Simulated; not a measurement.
Exchange energies: the exact (Fock) value of the Kohn-Sham orbitals and density-functional approximations, in hartree. Species: N3+ [He] 2s2; S+ [Ne] 3s2 3p3; P3+ [Ne] 3s2. Method: non-relativistic Kohn-Sham, r2SCAN, spin-polarised, spherical densities, point nucleus; meta-GGA in the generalised Kohn-Sham scheme; computed with a radial shooting solver on a logarithmic mesh with Libxc functionals. Every spin shell is full or empty, so the densities are truly spherical. Functionals are evaluated on that one density, not self-consistently.

| functional | N3+ | S+ | P3+ |
|---|---|---|---|
| exact | -5.13099 | -24.7809 | -21.6406 |
| LDA | -4.4744 | -22.797 | -19.848 |
| PBEsol | -4.8598 | -23.906 | -20.865 |
| PW91 | -5.0967 | -24.740 | -21.618 |
| PW86 | -5.1658 | -24.896 | -21.772 |
| OPTX | -5.1294 | -24.788 | -21.644 |
| APBE | -5.1600 | -24.919 | -21.785 |
| SCAN | -5.1137 | -24.847 | -21.694 |
| MS2 | -5.1590 | -24.804 | -21.678 |
| Tao-Mo | -5.1646 | -24.743 | -21.630 |

Cost: 3 timed runs behind this took 0.14 to 0.2 s of wall time each, on one thread (processor not recorded).
